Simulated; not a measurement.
Coupled-cluster diagnostics for LaMe3 (C₃H₉La).

Geometry of the singlet (PBE0-D4/def2-SVP):

```xyz
13

La    0.812    0.414   -0.476
C    -0.151    1.889    1.286
H    -1.182    2.203    1.032
H     0.433    2.816    1.457
H    -0.206    1.365    2.261
C     1.333   -1.736    0.670
H     2.360   -2.108    0.478
H     0.639   -2.536    0.344
H     1.226   -1.647    1.769
C    -1.076   -0.098   -2.018
H    -1.261   -1.188   -2.081
H    -0.911    0.259   -3.055
H    -2.017    0.368   -1.667
```

In the def2 sets La takes a core potential; there is no spin–orbit coupling. Correlated methods freeze 3 core orbitals; core or outer-core shells of La are correlated, in sets that lack core-valence functions.

Estimate the CCSD(T) correlation energy, the shares of MP2 and (T), T1 and the reference's ⟨S²⟩ for: charge 0, singlet, own geometry in def2-TZVP; and the rough time on 4 threads of Arm Neoverse V2 on a shared host.


| state | basis | correlation (eV) | MP2 share (%) | (T) share (%) | T1 | ⟨S²⟩ (pure) | wall time |
| --- | --- | --- | --- | --- | --- | --- | --- |
| charge 0, singlet, own geometry | def2-TZVP | -22.906 | 90.3 | 3.6 | 0.014 | 0.00 (0.00) | 58 s |
Customary marks for T1 are 0.02 (closed shells), 0.045 (open shells) and about 0.05 (3d metals). T1 stays under 0.02 throughout.
